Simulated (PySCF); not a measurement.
H3GaSe2 (SMILES [SeH][GaH][SeH]), singlet, geometry from GFN2-xTB (such geometries of metal compounds can be far from the true shape).

Here is a job for PySCF.
```python
from pyscf import gto, scf

mol = gto.Mole()
mol.atom = '''
    Ga   -0.484067   -0.348440   -0.508601
    H    -1.455179   -1.047463   -1.528933
    Se   -0.420744    1.995761   -0.436559
    H     0.723752    2.000949    0.451102
    Se    0.845716   -1.689858    0.883071
    H     1.288424   -0.552550    1.663058
'''
mol.basis = 'def2-sv(p)'
mol.charge = 0
mol.spin = 0
mol.verbose = 4
mol.max_memory = 1800
mol.build()

mf = scf.RHF(mol)
mf = mf.density_fit(auxbasis='def2-universal-jkfit')
mf.kernel()
```

**Question.** Estimate the Mulliken (on the basis functions themselves) charges in atom order that DF-HF/def2-SV(P) (PySCF) returns for this input.

**Answer.** Ga1 0.60, H2 -0.08, Se3 -0.40, H4 0.14, Se5 -0.40, H6 0.14

**Question.** Give the nuclear repulsion energy at the level DF-HF/def2-SV(P).

**Answer.** 691.7969 Eh

**Question.** Give the number of basis functions at the level DF-HF/def2-SV(P).

**Answer.** 102
